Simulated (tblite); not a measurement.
Level: GFN2-xTB in tblite, geometry and Hessian alike; calculated harmonic values, unscaled, isolated species. This tight-binding method is rough: wavenumbers can miss measured ones by several per cent, in bad cases by 10 to 20. Modes of hydrogen on silicon can be 10 to 20 % off. One conformer each. Open shells enter through the occupations alone, without spin polarisation, and single modes of such species can be off by tens of per cent. Thermal functions are those of the rigid rotor and harmonic oscillator, without mixing of conformers.

Question: Order these by their ideal-gas entropy at 500 K and 1 bar, highest first (cal/(mol K)).
A. `Cl[C](Cl)C(C)(C)C` [radical]
B. `C=NC[C@@H]1C[SiH2]C=C1[SiH3]`
C. `C#C[Si@]1(C)C[C@@H](N[SiH3])C1`
D. `[CH2+][C]=C=O` [radical]
E. `C/C(=C\CF)O[SiH2]CF`
F. `C#CCNc1ccns1`

Answer: C (146.7), E (139.2), B (134.1), A (117.2), F (116.0), D (74.7).

```
                        SMILES  atoms  mass (u)  symmetry number  modes under 300 cm⁻¹  ZPE (kcal/mol)  S translation (cal/(mol K))  S rotation  S vibration  S spin      S    Cp
C#C[Si@]1(C)C[C@@H](N[SiH3])C1     22    155.06                1                    11           105.3                         43.6        32.2         70.9     0.0  146.7  70.6
           C/C(=C\CF)O[SiH2]CF     19    152.05                1                    10            87.1                         43.6        31.8         63.8     0.0  139.2  60.9
  C=NC[C@@H]1C[SiH2]C=C1[SiH3]     22    155.06                1                     8           103.7                         43.6        31.7         58.8     0.0  134.1  69.0
             CC(C)(C)[C](Cl)Cl     16    139.01                1                     8            79.6                         43.3        30.4         42.1     1.4  117.2  48.2
                  C#CCNc1ccns1     15    138.03                1                     6            66.7                         43.3        30.8         41.9     0.0  116.0  49.4
                 [CH2+][C]=C=O      6     54.01                2                     2            21.7                         40.5        21.8         11.0     1.4   74.7  20.0
```

Entropies and Cp are for 500 K and 1 bar.

Time and hardware: 6 timed runs behind this (GFN2-xTB harmonic vibrations; inputs of 6 to 22 atoms) needed 0.2 to 3.8 s of wall time each (median 1.2 s), on one thread of various AMD EPYC, Arm Neoverse and Intel Xeon processors. The hosts were shared with other jobs.
